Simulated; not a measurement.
# Match the barriers

Saddle point of C7H9F3O2, closed shell (C₇H₉F₃O₂ (C=CC(C)(C)OC(=O)C(F)(F)F) → C₂HF₃O₂ (O=C(O)C(F)(F)F) + C₅H₈ (C=CC(=C)C); bonds formed: O1–H13; bonds broken: O7–C8, C12–H13), PBE0-D4/def2-TZVP structure:

```
atom    x (Å)    y (Å)    z (Å)
  O1   0.4271   2.0543  -1.0567
  C2  -0.5240   1.7972  -0.2875
  C3  -1.1900   3.0164   0.4045
  F4  -1.0926   4.1239  -0.3240
  F5  -0.5781   3.2435   1.5792
  F6  -2.4790   2.7993   0.6567
  O7  -0.9559   0.6800   0.0345
  C8   0.6536  -0.9634  -0.1162
  C9   0.6383  -1.0646   1.3612
 C10  -0.2503  -1.7524  -0.9238
 C11  -1.0590  -2.6911  -0.4354
 C12   1.7127  -0.2768  -0.7626
 H13   1.1957   0.7955  -0.9814
 H14   1.1322  -0.2027   1.8080
 H15   1.2135  -1.9565   1.6403
 H16  -0.3685  -1.1500   1.7622
 H17  -0.2085  -1.5731  -1.9932
 H18  -1.6795  -3.2881  -1.0923
 H19  -1.1235  -2.9020   0.6253
 H20   1.9605  -0.6374  -1.7598
 H21   2.5752  -0.0520  -0.1392
```

Basis: def2-TZVPP, with def2-QZVPP for the basis limit; cores frozen in the correlated methods. Extrapolation: Hartree–Fock as exp(−7.88 √X), correlation as X^−2.97. Four methods, as single points on the PBE0-D4 structures, gave these electronic barriers from the start structure: 102.5, 147.8, 165.4, 192.5 kJ/mol.

(1) The methods were, in alphabetical order, BHLYP-D4, BLYP-D4, HF, PBE0-D4. Which gave which? (Judge from chemistry; the calculation decides.)

No T1 diagnostic of these runs exceeds 0.019. The restricted Hartree–Fock reference is unstable towards an unrestricted one at one or more of these structures.

Results:

(1) By the calculation: BLYP-D4 102.5; PBE0-D4 147.8; BHLYP-D4 165.4; HF 192.5 kJ/mol. For comparison, CCSD(T) at an estimated basis limit (MP2 extrapolated from triple and quadruple zeta, plus CCSD(T) − MP2 in triple zeta) gives 169.0 kJ/mol.

For scale, one of the runs: CCSD(T)/def2-TZVPP, 498 basis functions (an equivalent command: `dft run in.yaml --threads 11 --backend cuda`). Hardware: 11 CPU threads and one NVIDIA H100, shared host. Wall time 51 s; peak host memory 3.8 GiB.
